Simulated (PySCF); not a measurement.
## U⁸⁸⁺: ionisation energy

U⁸⁸⁺ [He] 2s2 (1S) → U⁸⁹⁺ [He] 2s1 (2S), as a difference of total energies. All numbers are calculated (PySCF 2.14, scalar relativity by spin-free X2C-1e, in an even-tempered Gaussian basis (20 s from 80 bohr⁻², ratio 2; 9 p from 120 bohr⁻², ratio 2.2; 6 d from 360 bohr⁻², ratio 2.2; 5 f from 550 bohr⁻², ratio 2.2; 5 g from 820 bohr⁻², ratio 2.2; 4 h from 1200 bohr⁻², ratio 2.2)). The calculations carry no spin-orbit coupling.

```tsv
method	ionisation energy (eV)
UHF	32436.2
MN15	32489.7
M06	32436.5
```

For this ion Breit and QED terms and the two-electron picture change, all absent here, outweigh the differences among the methods.

For comparison: 32400 ± 300 eV (theoretical estimate listed by NIST; NIST Atomic Spectra Database, ionization energies).
